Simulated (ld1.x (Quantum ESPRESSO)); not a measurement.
**Which change was made? (U, TM)**

ld1.x (Quantum ESPRESSO) 7.5 input, shortened:

```
&input
   title='U', zed=92., rel=1, dft='PBE', iswitch=3,
   config='[Rn] 5f3 6d1.5 7s1.5 7p0'
 /
 &inputp
   pseudotype=2, tm=.true., lloc=0,
   nlcc=.false.
 /
4
6P  2  1   6.00   0.00  1.65  1.65  0.0
6D  3  2   1.50   0.00  3.25  3.25  0.0
5F  4  3   3.00   0.00  1.40  1.40  0.0
7S  1  0   1.50   0.00  2.60  2.60  0.0
 &test
   configts(1)='5f3 6p6 6d1.5 7s1.5 7p0'
 /
```

Cutoffs, loose and tight: the cutoffs (Ry, on a coarse ladder) from which the occupation-weighted sum of valence levels, in a spherical-Bessel basis at the reference potential, stays within 10 and 1 mRy of its value at 400 Ry. They do not see the model core or the augmentation charge, which bear on the density cutoff. Test errors are all-electron minus pseudo excitation energies from the reference, over the configurations 5f3 6p6 6d1 7s2 7p0; 5f3 6p6 6d1 7s1 7p0; 5f3 6p6 6d1 7s0 7p0; 5f3 6p6 6d1 7s1.5 7p0; 5f2 6p6 6d1 7s2 7p0; 5f2 6p6 6d0 7s0 7p0; 5f4 6p6 6d0 7s2 7p0; variants that change the core or the reference have their own tests. The largest error is taken over the tests solved by every variant that gives reliable tests at all: 5f2 6p6 6d1 7s2 7p0; 5f3 6p6 6d1 7s0 7p0; 5f3 6p6 6d1 7s1 7p0; 5f3 6p6 6d1 7s1.5 7p0; 5f3 6p6 6d1 7s2 7p0; 5f4 6p6 6d0 7s2 7p0.

The base gives: outcome: generated; cutoff, loose: 110 Ry; cutoff, tight: 140 Ry; bound ghosts: none; largest test error (meV): +515.

After one change the result is: outcome: failed: run_pseudo: Errors in PS-KS equation. Which change was it?
A. type PAW; waves now 7s (bound): rcut 2.25, rcutus 2.60 bohr; 7s channel at 0.25 Ry: rcut 2.25, rcutus 2.60 bohr; 6p (bound): rc 1.65 bohr; 7p (bound): rc 1.65 bohr; 6d (bound): rcut 2.85, rcutus 3.25 bohr; 6d channel at 0.6 Ry: rcut 2.85, rcutus 3.25 bohr; 5f (bound): rcut 1.20, rcutus 1.40 bohr; 5f channel at 1.25 Ry: rcut 1.20, rcutus 1.40 bohr; local potential all-electron potential smoothed inside 1.05 bohr (lloc = -1); augmentation PSQ, inside the norm-conserving radii
B. wave 5f (bound): rc 1.40 bohr becomes 5f (bound): rc 1.86 bohr
C. core [Xe] 4f14 5d10, valence charge 14; reference 5f3 6s2 6p6 6d1 7s2 7p0; waves now 6s (bound): rc 1.75 bohr; 6p (bound): rc 1.70 bohr; 6d (bound): rc 4.20 bohr; 5f (bound): rc 1.65 bohr; local potential all-electron potential smoothed inside 1.75 bohr (lloc = -1)

C. The others give: wave 5f (bound): rc 1.40 bohr becomes 5f (bound): rc 1.86 bohr → outcome: generated; cutoff, loose: 80 Ry; cutoff, tight: 100 Ry; bound ghosts: none; largest test error (meV): +586 | type PAW; waves now 7s (bound): rcut 2.25, rcutus 2.60 bohr; 7s channel at 0.25 Ry: rcut 2.25, rcutus 2.60 bohr; 6p (bound): rc 1.65 bohr; 7p (bound): rc 1.65 bohr; 6d (bound): rcut 2.85, rcutus 3.25 bohr; 6d channel at 0.6 Ry: rcut 2.85, rcutus 3.25 bohr; 5f (bound): rcut 1.20, rcutus 1.40 bohr; 5f channel at 1.25 Ry: rcut 1.20, rcutus 1.40 bohr; local potential all-electron potential smoothed inside 1.05 bohr (lloc = -1); augmentation PSQ, inside the norm-conserving radii → outcome: failed: invmat: error in DGETRF.

Cost: 4 timed runs behind this (2 unconverged or failed) lasted 0.96 to 7.7 s of wall time each, on one thread (processor not recorded).
